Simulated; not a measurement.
Reactions of C$_{8}$H$_{14}$, SMILES `CCC1=CCCCC1`.

Program: an electronic-structure code. Geometries: PBE0-D4/def2-TZVP. ΔE: electronic, gas phase. CBS: MP2 limit from def2 TZ/QZ plus the TZ coupled-cluster correction, frozen cores. This one scheme is used for every species, atoms too. For atomizations the MP2-based limit and the directly extrapolated one differ by several kJ/mol either way, and by 10 to 25 for some Ge, Se and Sn compounds, so smaller differences from it don't rank the levels. Functionals use def2-TZVPP. B3LYP here is the variant with VWN-RPA as its local correlation; programs differ in this. No spin–orbit coupling; open shells (•) take unrestricted orbitals. Spin–orbit coupling would lower the free atoms: a little for C. def2 core potentials past Kr. Bonds to Br, In are less sure, by a few kJ/mol each and by 10 to 20 or more in all where they break to atoms, as the def2 sets lack core-valence functions. Scalar relativity is left out up to krypton. Each species was taken in one conformer, which may not be the lowest.

| reaction | MP2/CBS(def2) (kJ/mol) | B3LYP-D4 (kJ/mol) | CCSD(T)/CBS(def2) (kJ/mol) |
| --- | --- | --- | --- |
| `CCC1=CCCCC1` → `CC1=CCCCC1` + `[CH2]` (triplet) | 447 | 424 | 434 |
| `CCC1=CCCCC1` + H₂ → `C1=CCCCC1` + ethane | -39 | -51 | -46 |
| `CCC1=CCCCC1` + H₂ → `CC1=CCCCC1` + CH₄ | -66 | -74 | -69 |
| `CCC1=CCCCC1` + CH₃OH → `COC1=CCCCC1` + ethane | 13 | 0 | 9 |
| `CCC1=CCCCC1` → 8 C• + 14 H• | 9366 | 9259 | 9245 |
| `CCC1=CCCCC1` + HBr → `CBr` + `CC1=CCCCC1` | 14 | 10 | 14 |
| `CCC1=CCCCC1` → `CCC#CCCCC` | 127 | 124 | 129 |
| `CCC1=CCCCC1` → `CC#CCCCCC` | 126 | 124 | 129 |
| `CCC1=CCCCC1` + `[OH][In]([Cl])[Cl]` → `C[O][In]([Cl])[Cl]` + `CC1=CCCCC1` | 66 | 52 | 60 |
| `CCC1=CCCCC1` + `NC=O` → `CCNC=O` + `C1=CCCCC1` | 31 | 24 | 26 |

Largest T1 diagnostic: 0.016, for `NC=O`.

Wall-clock times of runs on species here (2 to 22 atoms): PBE0-D4/def2-TZVPP single point (17 runs), 0.05 to 14 s each on 2 to 4 threads, plus one NVIDIA H100 GPU for 6 of the runs; PBE0-D4/def2-TZVP vibrational analysis (12 runs), 0.15 s to 3.4 min each on 2 to 4 threads, plus one NVIDIA H100 GPU for one of the runs. They ran on various AMD EPYC and Arm Neoverse processors (where recorded). Some hosts and some GPUs were shared, and the program was a development build.
